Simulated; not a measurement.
Results of a calculation; reference values are marked as such.
Kinetic energies: the exact non-interacting value of the Kohn-Sham orbitals and orbital-free approximations, as 100 (|E| - |E exact|)/|E exact|, negative where the magnitude is too small. Species: Tl2+ [Xe] 4f14 5d10 6s1; Rn3+ [Hg] 6p3. Level of theory: non-relativistic Kohn-Sham, PBE, spin-polarised, spherical densities, point nucleus (a radial shooting solver on a logarithmic mesh with Libxc functionals). Every spin shell is full or empty, so the densities are truly spherical. Functionals are evaluated on that one density, not self-consistently.

[
 {"functional": "exact (hartree)", "Tl2+": "18960.3", "Rn3+": "21863.7"},
 {"functional": "Thomas-Fermi", "Tl2+": "-4.60", "Rn3+": "-4.50"},
 {"functional": "TF + vW", "Tl2+": "+30.66", "Rn3+": "+30.06"},
 {"functional": "TF + vW/9", "Tl2+": "-0.68", "Rn3+": "-0.66"},
 {"functional": "TF + vW/5", "Tl2+": "+2.45", "Rn3+": "+2.42"},
 {"functional": "LC94", "Tl2+": "+0.02", "Rn3+": "+0.04"},
 {"functional": "APBEK", "Tl2+": "+0.05", "Rn3+": "+0.06"},
 {"functional": "revAPBEK", "Tl2+": "+0.18", "Rn3+": "+0.19"},
 {"functional": "Perdew 92", "Tl2+": "-0.67", "Rn3+": "-0.65"},
 {"functional": "Pearson", "Tl2+": "-0.83", "Rn3+": "-0.80"},
 {"functional": "DePristo-Kress", "Tl2+": "-0.20", "Rn3+": "-0.19"},
 {"functional": "Ernzerhof", "Tl2+": "-0.47", "Rn3+": "-0.45"}
]

Run times: two timed runs behind this needed 0.28 s of wall time each, on one thread (processor not recorded).
